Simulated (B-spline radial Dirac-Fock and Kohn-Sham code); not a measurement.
# Bk³⁺: scattering cross sections and density moments

System: Bk³⁺, [Rn] 5f7 7p1 (an excited configuration).

The computed values come from a B-spline atomic structure program: configuration-average Dirac-Fock orbitals.

```
Sum of ⟨r⟩                          : 49.87 bohr
Sum of ⟨r²⟩                         : 61.72 bohr²
Sum of ⟨1/r⟩                        : 866.29 per bohr
Langevin diamagnetic susceptibility : -48.9 × 10⁻⁶ cm³/mol
Lamb shielding (α²/3)Σ⟨1/r⟩         : 15380 ppm
```

Coherent scattering is the Thomson cross section weighted by f₀², without anomalous dispersion; incoherent scattering is Klein-Nishina weighted by S. The Lamb formula is the non-relativistic shielding expression. Electron correlation is left out.

```
hν (keV)  coherent (b)  incoherent (b)  incoherent per electron (b)
       2          5308           2.972                       0.0316
  8.0478          2885           13.54                        0.144
 17.4793          1410           23.59                        0.251
      20          1207           25.40                        0.270
      30         714.6           30.43                        0.324
     100         114.7           37.91                        0.403
     200         34.69           34.78                        0.370
    1000         1.732           19.59                        0.208
```

Incoherent scattering overtakes coherent scattering between 100 and 200 keV.
